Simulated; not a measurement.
The numbers below are computed, except where a source is named.
Species: Rn4+. Configuration: [Hg] 6p1.75 7p0.25 (fractional occupations, a model configuration).

Level of theory: Dirac Kohn-Sham, PBE, spin-unpolarised, spherical densities, finite nucleus; open shells fill j = l - 1/2 first; Fermi nuclear charge, rms radius 5.6915 fm (a radial shooting solver on a logarithmic mesh with Libxc functionals).

Energy parts (hartree):
part                       energy
total                 -23608.2294
kinetic                27966.6571
electron-nucleus      -60011.3206
Hartree                 8859.2728
exchange-correlation    -422.8387

Orbitals (lengths in bohr, moments of r in powers of bohr; <r^-3> diverges for s and p1/2; r(90%) holds 90 % of the orbital's charge):
| orbital | occ. | eigenvalue (hartree) | <r> | r(90%) | <r^-3> |
|---|---|---|---|---|---|
| 1s1/2 | 2 | -3616.130 | 0.01505 | 0.0277 | - |
| 2s1/2 | 2 | -659.2320 | 0.06253 | 0.0985 | - |
| 2p1/2 | 2 | -634.6847 | 0.05103 | 0.0857 | - |
| 2p3/2 | 4 | -533.6070 | 0.06045 | 0.0982 | 27700 |
| 3s1/2 | 2 | -162.8793 | 0.1626 | 0.240 | - |
| 3p1/2 | 2 | -151.6601 | 0.1532 | 0.231 | - |
| 3p3/2 | 4 | -128.7993 | 0.1703 | 0.255 | 6674 |
| 3d3/2 | 4 | -110.4558 | 0.1475 | 0.229 | 1178 |
| 3d5/2 | 6 | -105.6690 | 0.1526 | 0.236 | 940.5 |
| 4s1/2 | 2 | -40.05806 | 0.3565 | 0.511 | - |
| 4p1/2 | 2 | -35.09706 | 0.3563 | 0.517 | - |
| 4p3/2 | 4 | -29.35053 | 0.3915 | 0.566 | 1690 |
| 4d3/2 | 4 | -21.29017 | 0.3923 | 0.583 | 274.6 |
| 4d5/2 | 6 | -20.21928 | 0.4033 | 0.599 | 213.8 |
| 4f5/2 | 6 | -9.69883 | 0.4043 | 0.635 | 49.68 |
| 4f7/2 | 8 | -9.43995 | 0.4100 | 0.643 | 46.86 |
| 5s1/2 | 2 | -8.98557 | 0.7694 | 1.09 | - |
| 5p1/2 | 2 | -7.18497 | 0.8108 | 1.16 | - |
| 5p3/2 | 4 | -5.98144 | 0.8941 | 1.28 | 350.8 |
| 5d3/2 | 4 | -3.38800 | 1.048 | 1.54 | 43.18 |
| 5d5/2 | 6 | -3.22297 | 1.080 | 1.59 | 33.06 |
| 6s1/2 | 2 | -2.28212 | 1.744 | 2.47 | - |
| 6p1/2 | 1.75 | -1.79799 | 1.952 | 2.78 | - |
| 6p3/2 | 0 | -1.60278 | 2.143 | 3.05 | 57.20 |
| 7p1/2 | 0.25 | -0.80197 | 3.994 | 5.58 | - |
| 7p3/2 | 0 | -0.74663 | 4.269 | 5.95 | 16.85 |

The highest occupied level is 7p1/2 at -21.823 eV. The configuration is held as typed, so some empty levels lie below it. The electron density at the nucleus is 3.76e+06 e/bohr^3.

The run behind this took 0.27 s of wall time on one thread (processor not recorded).
